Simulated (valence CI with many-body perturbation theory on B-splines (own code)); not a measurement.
Sg³⁺ in three bases

Calculated by valence CI with perturbative core correlation (CI+MBPT): three valence electrons over a frozen Dirac-Fock core [Rn] 5f14, radial functions for each j: 7 s, 7 p, 8 d, 6 f, 4 g, 1 h, with the one-electron correlation potential Σ1 (screened to all orders), the two-electron term Σ2, the three-electron term Σ3, Breit, model QED; selected single and double excitations, second order for the rest, scaled by the run's own slope (own B-spline code, finite nucleus).

No measured spectrum was set against this ion. As an estimate, terms of the open shell hold to 2 to 4 % of their energy, and close levels can change places; different configurations can be misplaced against each other by 1,000 to 8,000 cm⁻¹. Only levels of the ground parity were solved; by the run's estimate the other parity begins above the list, which can be wrong where configurations are misplaced.

The reference run has the lowest level (6d3/2^3) J=3/2 and an ionisation energy of 35.5292 eV. Its largest variational space holds 10021 state functions.

Levels are named by their leading jj configuration (3d3/2^4 stands for four electrons in 3d with j = 3/2), which in mixed levels can hold well under half, so a name can repeat and another be missing. Letters in brackets count levels of one name in rising energy.

Changed runs:
A. basis 6 s, 6 p, 5 d, 5 f, 1 g
B. basis 5 s, 5 p, 4 d, 4 f

Excitation energies of the reference run in cm⁻¹, and shifts in cm⁻¹:

| Level | Reference | A | B |
| --- | --- | --- | --- |
| (6d3/2^2 7s) J=3/2 | 5245 | -146 | -170 |
| (6d3/2^2 7s) J=5/2 | 7331 | -129 | -67 |
| (6d3/2^2 6d5/2) J=5/2 | 10255 | -74 | -141 |
| (6d3/2^2 6d5/2) J=3/2 | 12563 | -37 | -14 |
| (6d3/2^2 6d5/2) J=1/2 | 13200 | -23 | -62 |
| (6d3/2^2 6d5/2) J=7/2 | 14675 | -6.5 | +142 |
| (6d3/2^2 6d5/2) J=9/2 | 16453 | +79 | +518 |
| (6d3/2 6d5/2 7s) J=7/2 [a] | 17464 | -180 | -146 |
| (6d3/2 6d5/2 7s) J=5/2 [a] | 19679 | -120 | -65 |
| (6d3/2 7s^2) J=3/2 | 19822 | -150 | -208 |
| (6d3/2^2 7s) J=1/2 | 20018 | -51 | +9.3 |
| (6d3/2 6d5/2^2) J=7/2 [a] | 23897 | +4.8 | +325 |
| Ionisation energy (eV) | 35.5292 | -0.0379 | -0.0650 |

Run times: 3 timed runs behind this took 64 to 83 s of wall time each, on one thread of Arm Neoverse V2. The hosts were shared with other jobs.
